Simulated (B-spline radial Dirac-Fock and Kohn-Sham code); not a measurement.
Model: relaxed Dirac-Fock hole states (ΔSCF) with Breit and QED corrections and a finite nucleus. Program: a radial atomic solver. Electron correlation is not included.

**Question.** An atom or ion in its tabulated ground configuration has these computed binding energies (the last is its least bound level). Which is it?

| level | binding energy (eV) |
| --- | --- |
| K | 23844.1 |
| L1 | 4860.3 |
| L2 | 4614.2 |
| L3 | 4480.6 |
| M1 | 1879.3 |
| M2,3 | 1788.6 |

**Answer.** Ru³¹⁺: Z = 44 with 13 electrons, [Ne] 3s2 3p1. The hydrogen-like estimate √(E/Ry) = 41.9 for the K level lies 2.1 below Z (screening lowers it, relativity raises it); the outermost level, at 1788.6 eV, fixes the charge.

**Question.** Identify the element and charge state from the binding energies below (tabulated ground configuration; the least bound level is included).

```csv
level,binding energy (eV)
1s,58783.9
2s,13573.9
2p,12659.9
```

**Answer.** Dy⁵⁷⁺: Z = 66 with 9 electrons, [He] 2s2 2p5. The hydrogen-like estimate √(E/Ry) = 65.7 for the K level lies 0.3 below Z (screening lowers it, relativity raises it); the outermost level, at 12659.9 eV, fixes the charge.

**Question.** Identify the element and charge state from the binding energies below (tabulated ground configuration; the least bound level is included).

```csv
level,binding energy (eV)
1s,75659.3
2p3/2,12665.8
3p1/2,4533.3
3d3/2,3770.3
3d5/2,3696.9
4s,2166.3
4d,1762.3
```

**Answer.** Os³⁹⁺: Z = 76 with 37 electrons, [Kr] 4d1. The hydrogen-like estimate √(E/Ry) = 74.6 for the K level lies 1.4 below Z (screening lowers it, relativity raises it); the outermost level, at 1762.3 eV, fixes the charge.

**Question.** Identify the element and charge state from the binding energies below (tabulated ground configuration; the least bound level is included).

```
level  binding energy (eV)
   L1              31756.2
   L2              30800.6
   L3              24713.3
   M2              10278.4
   M3               8792.2
   N3               4225.8
 N4,5               3882.4
```

**Answer.** Md⁵⁹⁺: Z = 101 with 42 electrons, [Kr] 4d6.

**Question.** An atom or ion in its tabulated ground configuration has these computed binding energies (the last is its least bound level). Which is it?

```tsv
level	binding energy (eV)
1s	177348.7
2s	39059.3
3p1/2	12964.2
3p3/2	10793.4
3d3/2	10095.2
3d5/2	9706.9
4d	4943.6
```

**Answer.** Hs⁶⁸⁺: Z = 108 with 40 electrons, [Kr] 4d4. The hydrogen-like estimate √(E/Ry) = 114.2 for the K level lies 6.2 above Z (screening lowers it, relativity raises it); the outermost level, at 4943.6 eV, fixes the charge.
